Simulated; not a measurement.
Polarisabilities and homonuclear dispersion coefficients (atomic units). All-electron calculation, scalar-relativistic Kohn-Sham, LB94 model potential, spin-polarised, spherical densities, finite nucleus; open shells are filled with parallel spins first (spin-orbit coupling, left out, can overturn this in heavy ions); Fermi nuclear charge, rms radius of each element as measured or else 0.836 A^(1/3) + 0.57 fm. Program: a radial shooting solver on a logarithmic mesh with Libxc functionals. Response by self-consistent Sternheimer equations with the Hartree and adiabatic LDA kernel, the relativistic mass of each level held fixed and spin-orbit coupling left out. For heavy and open-shell atoms this level of theory can miss by tens of per cent. "Uncoupled" leaves out the induced potential. Quadrupole and octupole values are given only where no p, d or f shell is open.

species  configuration  alpha1 (bohr^3)  alpha1, uncoupled  alpha2 (bohr^5)  alpha3 (bohr^7)     C6     C8  recommended alpha1
Ag2+          [Kr] 4d9            5.902              9.055                -                -  30.72      -                   -
P         [Ne] 3s2 3p3            27.58              41.11                -                -  205.6      -            25 +/- 1
Rh+           [Kr] 4d8            12.12              19.01                -                -  75.48      -                   -
Th        [Rn] 6d2 7s2            119.6              217.1                -                -   2023      -          217 +/- 54
Xe                [Xe]            27.03              45.05            201.9             3152  284.1  11210       27.32 +/- 0.2
Ni2+          [Ar] 3d8            2.987              3.777                -                -  8.355      -                   -

Recommended values: Schwerdtfeger and Nagle, table of static dipole polarisabilities (2023 update), measured or computed.

Run times: 6 timed runs behind this took 1.3 to 5.9 s of wall time each (median 3.1 s), on one thread (processor not recorded).
